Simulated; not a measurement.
Stepwise reaction of `CN([SiH2]Cl)[SiH2]Cl` with hydrogen fluoride, as a gas-phase model of exchange steps in deposition or etching. ΔE in kJ/mol.

Isolated molecules relaxed with PBE0-D4/def2-TZVP; ΔE leaves out vibrations. CCSD(T)/CBS is the MP2 limit (def2-TZVPP, def2-QZVPP) plus CCSD(T) − MP2 in def2-TZVPP, frozen cores. This one scheme is used for every species. DFT in def2-TZVPP. B3LYP here is the variant with VWN-RPA as its local correlation; programs differ in this. One conformer a species, not always the lowest.

```tsv
step	reaction	PBE-D4	B3LYP-D4	ωB97M-V	CCSD(T)/CBS
1	`CN([SiH2]Cl)[SiH2]Cl` + H–F → `CN([SiH2]F)[SiH2]Cl` + HCl	-34.7	-43.7	-43.1	-40.1
2	`CN([SiH2]F)[SiH2]Cl` + H–F → `CN([SiH2]F)[SiH2]F` + HCl	-34.8	-43.9	-43.0	-40.0
```

(1) By hand: ΔE of the 2 steps together at CCSD(T)/CBS.

Results:

(1) (-40.1) + (-40.0) = -80.1 kJ/mol, or -40.0 kJ/mol a step.

In ΔE the steps differ by no more than 0.1 kJ/mol. All are downhill at CCSD(T)/CBS. PBE-D4 differs from CCSD(T)/CBS by 5.2 to 5.4 kJ/mol a step. Isolated molecules leave out the surface, adducts and barriers. Largest T1 diagnostic: 0.012.

Wall-clock times of runs on species here: PBE0-D4/def2-TZVP relaxation (5 runs), 0.65 s to 2.9 min each. They ran on 2 threads of AMD EPYC 7R13 (where recorded), plus one NVIDIA H100 GPU for 3 of the runs. Some shared hosts and GPUs; development build.
